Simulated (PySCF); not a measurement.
# Two-component Hartree-Fock for At⁵⁵⁺ (astatine, charge +55)

Start: [Ar] 3d10 4s2. Calculated with PySCF 2.14 in an even-tempered Gaussian basis (18 s from 3.8 bohr⁻², ratio 2.6; 15 p from 5 bohr⁻², ratio 2.6; 10 d from 5 bohr⁻², ratio 2.6; 6 f from 5.1 bohr⁻², ratio 2.8): generalised Hartree-Fock with the X2C-1e Hamiltonian and a Gaussian nucleus; spin-orbit coupling (SO) screened by Boettger's factors.

| spinor shell | electrons | ε, screened SO (eV) | weight of nominal j (screened SO) | rms radius, screened SO (bohr) |
| --- | --- | --- | --- | --- |
| 1s1/2 | 2 | -99438.1 | 1.000 | 0.0172 |
| 2s1/2 | 2 | -20738.3 | 1.000 | 0.0693 |
| 2p1/2 | 2 | -20050.6 | 1.000 | 0.0584 |
| 2p3/2 | 4 | -17434.4 | 1.000 | 0.0670 |
| 3s1/2 | 2 | -7331.0 | 1.000 | 0.174 |
| 3p1/2 | 2 | -7026.8 | 1.000 | 0.165 |
| 3p3/2 | 4 | -6402.2 | 1.000 | 0.181 |
| 3d3/2 | 4 | -5934.7 | 1.000 | 0.157 |
| 4s1/2 | 2 | -3570.3 | 1.000 | 0.346 |

(1) Where does 3d5/2 lie, and what is the 3d spin-orbit splitting (screened SO)?

| quantity | screened SO |
| --- | --- |
| E (hartree) | -20500.04230 |
| M_J | 0 |
| ⟨J²⟩ | 0.000 |
| ⟨L²⟩ | 0.116 |
| ⟨S²⟩ | 0.116 |

Breit and QED terms are absent; they matter most for the inner s and p1/2 levels.

Densities and radii are taken from the X2C orbitals without a picture-change correction, which distorts them close to the nucleus.

Answers

(1) At -5802.4 eV, 132.31 eV above 3d3/2.

Run time: the PySCF run behind this took 14 s of wall time on one thread of Arm Neoverse V2. The host was shared with other jobs. Work shared with other runs, such as the integrals, isn't counted.
